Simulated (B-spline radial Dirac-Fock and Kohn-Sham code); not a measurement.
**X-ray emission lines of Fr⁴⁶⁺**

System: francium as Fr⁴⁶⁺, [Kr] 4d5.

Model: Dirac-Fock energy differences between relaxed states, corrected for Breit and QED terms. Program: a radial atomic solver. A line energy is the difference of two single-hole energies; the list is a selection of electric-dipole transitions between resolved j subshells. Correlation energy is missing from these numbers.

```tsv
line	energy (keV)	wavelength (Å)
Kβ2' (K-N3)	100.670	0.12316
Kβ2'' (K-N2)	100.457	0.12342
Kβ1 (K-M3)	97.541	0.12711
Kβ3 (K-M2)	96.865	0.12800
Kα1 (K-L3)	86.101	0.14400
Kα2 (K-L2)	83.224	0.14898
Lγ3 (L1-N3)	18.184	0.68183
Lγ2 (L1-N2)	17.971	0.68992
Lγ5 (L2-N1)	17.082	0.72583
Lβ3 (L1-M3)	15.055	0.82353
Lβ1 (L2-M4)	14.831	0.83597
Lβ4 (L1-M2)	14.379	0.86227
```

Values without a named source are computed, but for edge energies of neutral atoms, which are taken from tables.
